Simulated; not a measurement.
Ionisation ladder of californium, from Cf66+ to Cf87+. Each ion is in the ground configuration listed by NIST, and IE = E(next ion) - E(this ion). Method: non-relativistic Kohn-Sham, LDA (Slater exchange, Perdew-Wang correlation), spin-unpolarised, spherical densities, point nucleus; relativity is left out, which matters for an element this heavy; computed with a radial shooting solver on a logarithmic mesh with Libxc functionals.

| species | configuration | IE, Delta-SCF (eV) | -e(HOMO) (eV) | HOMO | IE, NIST (eV) | kind | error (eV) |
|---|---|---|---|---|---|---|---|
| Cf66+ | [Ar] 3d10 4s2 4p2 | 4547.2 | 4507.5 | 4p | 5100 | theory | -552.8 |
| Cf67+ | [Ar] 3d10 4s2 4p1 | 4626.3 | 4586.8 | 4p | 5190 | theory | -563.7 |
| Cf68+ | [Ar] 3d10 4s2 | 4828.6 | 4790.4 | 4s | 5430 | theory | -601.4 |
| Cf69+ | [Ar] 3d10 4s1 | 4903.2 | 4866.5 | 4s | 5520 | theory | -616.8 |
| Cf70+ | [Ar] 3d10 | 8753.9 | 8662.6 | 3d | 8730 | theory | +23.9 |
| Cf71+ | [Ar] 3d9 | 8937.5 | 8845.5 | 3d | 8900 | theory | +37.5 |
| Cf72+ | [Ar] 3d8 | 9122.5 | 9029.8 | 3d | 9090 | theory | +32.5 |
| Cf73+ | [Ar] 3d7 | 9308.8 | 9215.4 | 3d | 9290 | theory | +18.8 |
| Cf74+ | [Ar] 3d6 | 9496.4 | 9402.4 | 3d | 9480 | theory | +16.4 |
| Cf75+ | [Ar] 3d5 | 9685.4 | 9590.7 | 3d | 9660 | theory | +25.4 |
| Cf76+ | [Ar] 3d4 | 9875.5 | 9780.2 | 3d | 10140 | theory | -264.5 |
| Cf77+ | [Ar] 3d3 | 10066.9 | 9971.0 | 3d | 10330 | theory | -263.1 |
| Cf78+ | [Ar] 3d2 | 10259.5 | 10163.0 | 3d | 10550 | theory | -290.5 |
| Cf79+ | [Ar] 3d1 | 10453.1 | 10356.1 | 3d | 10740 | theory | -286.9 |
| Cf80+ | [Ar] | 10966.1 | 10883.0 | 3p | 11300 | theory | -333.9 |
| Cf81+ | [Ne] 3s2 3p5 | 11132.4 | 11049.1 | 3p | 11470 | theory | -337.6 |
| Cf82+ | [Ne] 3s2 3p4 | 11299.0 | 11215.6 | 3p | 11650 | theory | -351.0 |
| Cf83+ | [Ne] 3s2 3p3 | 11465.7 | 11382.3 | 3p | 11820 | theory | -354.3 |
| Cf84+ | [Ne] 3s2 3p2 | 11632.3 | 11549.1 | 3p | 13450 | theory | -1817.7 |
| Cf85+ | [Ne] 3s2 3p1 | 11798.4 | 11715.5 | 3p | 13660 | theory | -1861.6 |
| Cf86+ | [Ne] 3s2 | 12134.4 | 12058.5 | 3s | 14080 | theory | -1945.6 |
| Cf87+ | [Ne] 3s1 | 12280.5 | 12209.5 | 3s | 14280 | theory | -1999.5 |

Reference values: NIST Atomic Spectra Database (exp. = measured, semi-emp. = semi-empirical, theory = theoretical value adopted there). The ionisation energy per charge of the ion left behind rises most, in proportion, at Cf70+ ([Ar] 3d10), from 70.045 to 123.29 eV. Relativity is left out here, which matters for elements this heavy. Spin polarisation and multiplet splitting are left out, so open shells lie too high by an amount that depends on their filling.

Beside tabulated values, note that spin-unpolarised runs miss the spin-polarisation part of the exchange energy of open shells.

Timing: 23 timed runs behind this needed 0.03 to 0.08 s of wall time each (median 0.05 s), on one thread (processor not recorded).
